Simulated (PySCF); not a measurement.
CH3BrMgO, singlet, at a GFN2-xTB geometry (such geometries of metal compounds can be far from the true shape), atoms displaced at random by about 0.03 Å a coordinate.

PySCF was given this input:
```python
from pyscf import gto, scf, dft

mol = gto.M(
    atom='''
Mg    0.43040783   -0.28817226   -0.26575757
Br   -0.92839082    0.74339642    1.21810761
O     1.26771393   -1.03794420   -1.56123189
C     1.91567500   -1.46862135   -2.70696119
H     2.19062961   -0.68546132   -3.36160742
H     2.77979078   -2.04095730   -2.46676391
H     1.20281490   -2.12711420   -3.30062817
''',
    basis='sto-3g',
    verbose=4,
)

mf = dft.RKS(mol)
mf.xc = 'pbe0'
mf.kernel()
g = mf.nuc_grad_method()
grad = g.kernel()
```

Question: What dipole moment does PySCF with PBE0/STO-3G, gradient give?

Answer: 2.25 D

Question: Estimate the HOMO-LUMO gap that PBE0/STO-3G, gradient returns for this input.

Answer: 7.20 eV

Question: Predict the number of basis functions from PBE0/STO-3G, gradient.

Answer: 40

Question: Give the total energy at the level PBE0/STO-3G, gradient.

Answer: -2856.8346 Eh
